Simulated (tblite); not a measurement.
C₃H₇F₃N₂.
Z-matrix (Å and degrees, GFN2-xTB geometry), rows numbered from 1:
```
N 
C   1  1.4525
C   2  1.5450  1  108.14
N   3  1.4459  2  114.10  1    56.31
C   3  1.5252  2  109.54  1   178.19
F   5  1.3448  3  111.91  2    57.15
F   5  1.3347  3  112.97  2   177.30
F   5  1.3427  3  112.09  2   -62.04
H   1  1.0130  2  110.41  3  -172.61
H   1  1.0149  2  110.39  3    68.30
H   2  1.0942  1  107.90  3   117.61
H   2  1.1013  1  114.23  3  -121.88
H   3  1.0975  2  109.57  1   -64.89
H   4  1.0142  3  108.59  2   -53.63
H   4  1.0154  3  110.37  2    64.08
```

Computed with GFN2-xTB (tblite): harmonic, unscaled wavenumbers at the GFN2-xTB geometry, gas phase. Errors from tens to a few hundred cm⁻¹ against measured bands are possible. One conformer, not necessarily the lowest.

Harmonic wavenumbers (cm⁻¹): 62.5, 92.2, 159.1, 217.8, 247.7, 256.8, 302.2, 345.4, 374.9, 447.9, 513.2, 530.2, 618.0, 801.7, 888.5, 926.0, 978.2, 1022.4, 1033.0, 1074.4, 1099.4, 1123.3, 1142.9, 1186.4, 1194.3, 1265.5, 1278.5, 1328.0, 1358.3, 1475.2, 1555.3, 1559.1, 2853.5, 2926.8, 2968.9, 3392.0, 3394.1, 3423.3, 3432.9.

A = 3296, B = 1417, C = 1238 MHz; mass 128.056 u (most abundant isotopes); point group C1, symmetry number 1.

Question: What is the zero-point energy?

Answer: Half the sum of the wavenumbers: 24425 cm⁻¹ = 292.19 kJ/mol.

Question: Entropy at 400 K, 1 bar (ideal gas, RRHO, classical rotation)?

Answer: Translation 175.48, rotation 122.53, vibration 133.59: S = 431.6 J/(mol K).

Question: And Cp and H(400 K) − H(0)?

Answer: Cp = 173.51 J/(mol K), of which vibrations give 140.25 (their classical limit is 39 R = 324.3); H(400 K) − H(0) = 42.02 kJ/mol without the zero-point energy, 28.71 from vibrations.

Question: How do the functions run with temperature in this model?

Answer: 
```csv
T (K),S (J/(mol K)),Cp (J/(mol K)),H − H(0) (kJ/mol),G − H(0) (kJ/mol),ln q(vib)
50,236.3,47.7,1.92,-9.89,0.27
100,276.0,69.5,4.85,-22.75,1.06
298.15,385.5,140.9,25.97,-88.98,5.23
373.15,419.8,165.3,37.47,-119.19,6.85
500,473.3,200.5,60.76,-175.90,9.58
750,564.3,247.4,117.27,-305.98,14.71
1000,639.8,276.7,183.04,-456.77,19.43
```

q(vib) and H(0) count from the zero-point level.

Question: What must be added to the electronic energy to get the Gibbs energy at 400 K and 1 bar?

Answer: ZPE + [H(400 K) − H(0)] − T·S = 292.19 + 42.02 − 172.64 = 161.57 kJ/mol.

Question: Which modes carry the vibrational entropy at 400 K?

Answer: 62.5 cm⁻¹: 20.74; 92.2 cm⁻¹: 17.53; 159.1 cm⁻¹: 13.07; 217.8 cm⁻¹: 10.55; 247.7 cm⁻¹: 9.54; 256.8 cm⁻¹: 9.26 J/(mol K); the other 33 give 52.89 together.

Hindered rotation and anharmonicity are outside this model. Other conformers, if any are populated, would add a mixing term that is left out. The structure is chiral; the term R ln 2 for an equal mix with its mirror image is left out.
